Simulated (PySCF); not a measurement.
## Unknown compound

The spectra below were simulated for a compound C9H9PSi.

1H NMR (500 MHz, computed): δ 9.62 (m, 1H), 8.78 (m, 1H), 8.55 (m, 1H), 8.40 (m, 1H), 8.14 (m, 1H), 7.94 (m, 1H), 4.93 (s, 3H).

13C{1H} NMR (computed): δ 168.8 (CH), 159.7 (C), 143.9 (CH), 142.2 (C), 142.0 (CH), 138.2 (C), 137.7 (CH), 134.3 (CH), 129.3 (CH).

One conformer, relativity neglected, gas phase, averaged over atoms made equivalent by symmetry, fast rotation or ring inversion. Geometry from GFN2-xTB; NMR shieldings at PBE0/pcSseg-1/GIAO; PySCF.

Chemical shifts δ = σref − σ; TMS for 1H (σref 31.72), 13C (σref 186.93), all at this level.

Choose the structure that fits.
A. [SiH3]c1ccpc2ccccc12
B. [SiH3]c1cpcc2ccccc12
C. [SiH3]c1cpc2ccccc2c1

## Answers

A. 

9 carbon signals for 9 carbons: no two carbons are equivalent. Carbon types of the structure: 3 × C, 6 × CH, leaving 3 H on heteroatoms. δC 168.8, 143.9, 142.0, 137.7, 134.3, 129.3: aromatic CH. δC 159.7, 142.2: ring-fusion aromatic carbon. δC 138.2: substituted aromatic carbon. δH 9.62, 8.78, 8.55, 8.40, 8.14, 7.94: hydrogen on an aromatic CH; the ring current deshields protons in the ring plane. δH 4.93: hydrogen on a silicon bonded to C.

The others: [SiH3]c1cpcc2ccccc12 has carbons computed at 176.5, 165.1, 143.9, 139.9, 138.1, 136.5, 135.9, 132.9, 132.6; [SiH3]c1cpc2ccccc2c1 has carbons computed at 175.8, 160.5, 144.7, 140.5, 138.3, 137.3, 136.2, 134.5, 130.3.

Splittings by 31P in the carbon and heteronuclear signals aren't shown, as no couplings were computed. Shifts are as computed. Against solution values, carbons near 30 ppm lie about +3 ppm off and those near 130 ppm about +5 ppm. Of 1211 compounds with measured shifts, 218 miss one by over three times the rms of a fit or turn the order of signals round; such compounds aren't used in these exercises. Multiplicities follow the n + 1 count of equivalent neighbours, as no J values were calculated; m marks all less simple cases, F and P coupling included.

Cost: 3 timed runs behind this (PBE0/pcSseg-1 NMR shielding; inputs of 20 atoms) took 55 s to 2.5 min of wall time each, on one thread of Arm Neoverse V2 (where recorded). Some hosts were shared with other jobs.
